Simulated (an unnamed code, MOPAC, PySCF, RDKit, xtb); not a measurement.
Torsion H5–C1–O2–Se3 in CH5NOSe (SMILES CO[Se]N); at each angle all else is relaxed with GFN2-xTB, and the levels are single points there.
Geometry at 60° (charge 0, multiplicity 1):
```json
[
 {"atom": "C", "x (Å)": "-1.5040", "y (Å)": "-0.0232", "z (Å)": "0.3448"},
 {"atom": "O", "x (Å)": "-0.8361", "y (Å)": "0.6854", "z (Å)": "-0.6667"},
 {"atom": "Se", "x (Å)": "-0.0534", "y (Å)": "2.3003", "z (Å)": "-0.2477"},
 {"atom": "N", "x (Å)": "1.6529", "y (Å)": "1.8275", "z (Å)": "0.1369"},
 {"atom": "H", "x (Å)": "-2.3326", "y (Å)": "0.5505", "z (Å)": "0.7682"},
 {"atom": "H", "x (Å)": "-0.8290", "y (Å)": "-0.3211", "z (Å)": "1.1542"},
 {"atom": "H", "x (Å)": "-1.8996", "y (Å)": "-0.9211", "z (Å)": "-0.1330"},
 {"atom": "H", "x (Å)": "1.7575", "y (Å)": "1.2714", "z (Å)": "0.9782"},
 {"atom": "H", "x (Å)": "2.1315", "y (Å)": "1.3830", "z (Å)": "-0.6380"}
]
```

```
level                                         energy at 120° less that at 60° (kcal/mol)  minus MP2/CBS(cc-pVTZ, cc-pVQZ) + ΔCCSD(T)/cc-pVTZ  cost
--------------------------------------------  ------------------------------------------  --------------------------------------------------  ----
UFF                                                                                 2.45                                                1.44     -
GFN-FF                                                                              1.53                                                0.52     -
AM1                                                                                 1.29                                                0.27     -
PM3                                                                                 0.96                                               -0.05     -
PM6                                                                                 1.04                                                0.03     -
PM7                                                                                 0.76                                               -0.25     -
GFN1-xTB                                                                            0.49                                               -0.52     -
GFN2-xTB                                                                            0.53                                               -0.48     -
HF/STO-3G                                                                           2.43                                                1.41     -
HF/3-21G                                                                            0.78                                               -0.23     -
HF/6-31G*                                                                           1.23                                                0.22     -
HF/cc-pVTZ                                                                          1.01                                               -0.01     -
HF/cc-pVQZ                                                                          0.99                                               -0.02     -
SVWN5/def2-TZVPP                                                                    0.79                                               -0.23  ×0.8
PBE/def2-TZVPP                                                                      0.87                                               -0.14    ×1
PBE-D3(BJ)/def2-TZVPP                                                               0.91                                               -0.10    ×1
BLYP/def2-TZVPP                                                                     0.89                                               -0.12    ×1
BLYP-D3(BJ)/def2-TZVPP                                                              0.98                                               -0.04    ×1
r2SCAN-D4/def2-TZVPP                                                                1.13                                                0.11    ×2
B3LYP/3-21G                                                                         0.67                                               -0.34     -
B3LYP/LANL2DZ                                                                       0.83                                               -0.18     -
B3LYP-D4/def2-TZVPP                                                                 0.96                                               -0.05    ×1
PBE0/def2-TZVPP                                                                     0.90                                               -0.11    ×1
PBE0-D3(BJ)/def2-TZVPP                                                              0.93                                               -0.09    ×1
M06-2X/def2-TZVPP                                                                   1.05                                                0.04     -
wB97X-V/def2-TZVPP                                                                  0.92                                               -0.09    ×3
wB97M-V/def2-TZVPP                                                                  0.92                                               -0.10    ×4
MP2/6-31G*                                                                          1.36                                                0.35     -
MP2/cc-pVDZ                                                                         1.40                                                0.38     -
MP2/cc-pVTZ                                                                         1.11                                                0.10     -
MP2/cc-pVQZ                                                                         1.06                                                0.05    ×4
MP2/CBS(cc-pVTZ, cc-pVQZ)                                                           1.04                                                0.03     -
SCS-MP2/cc-pVDZ                                                                     1.43                                                0.41     -
SCS-MP2/cc-pVTZ                                                                     1.14                                                0.13     -
SCS-MP2/cc-pVQZ                                                                     1.09                                                0.07     -
CCSD/cc-pVDZ                                                                        1.38                                                0.37     -
CCSD/cc-pVTZ                                                                        1.09                                                0.08     -
CCSD(T)/cc-pVDZ                                                                     1.38                                                0.36    ×3
CCSD(T)/cc-pVTZ                                                                     1.08                                                0.07   ×70
MP2/CBS(cc-pVTZ, cc-pVQZ) + ΔCCSD(T)/cc-pVTZ                                        1.01                                                0.00   ×70
```

 The comparison column counts from a level with limits of its own.

The rows run from 0.49 (GFN1-xTB) to 2.45 kcal/mol (UFF). From cc-pVDZ to cc-pVQZ MP2 changes by -0.33. The dispersion term adds 0.04 in PBE-D3(BJ), 0.08 in BLYP-D3(BJ), 0.03 in PBE0-D3(BJ). The 7 functionals in def2-TZVPP without D3 or D4 span 0.26, from SVWN5 to M06-2X.

On the grid 0° to 120°, 120° is the highest and 60° the lowest point at MP2/CBS(cc-pVTZ, cc-pVQZ) + ΔCCSD(T)/cc-pVTZ.

Correlated levels freeze the cores. Filled d and f shells under p-block atoms count as core. CBS: X⁻³ extrapolation of the correlation energy, Hartree–Fock from the larger set. Rows in 3-21G, 6-31G*, LANL2DZ, STO-3G carry no dispersion term and start afresh at each structure (6-31G* with six Cartesian d functions); the Pople sets are all-electron and without relativity. MP2/6-31G* freezes PySCF's default core, which leaves 3d correlated. LANL2DZ brings its own core potentials from Na on. The state reached by AM1, PM3, PM6, PM7 isn't checked; PM7 holds dispersion and hydrogen-bond terms.

Codes used: the unnamed code with Gaussian orbitals; MOPAC for AM1, PM3, PM6, PM7 (differences of heats of formation); PySCF for 3-21G rows, 6-31G* rows, LANL2DZ rows, M06-2X, STO-3G rows, the dispersion terms; RDKit for the force fields; xtb for the GFN methods.

Costs are rough ratios of core time to PBE/def2-TZVPP (about 4 s over the structures, on one shared machine); a dash marks a level with no comparable run of its own.
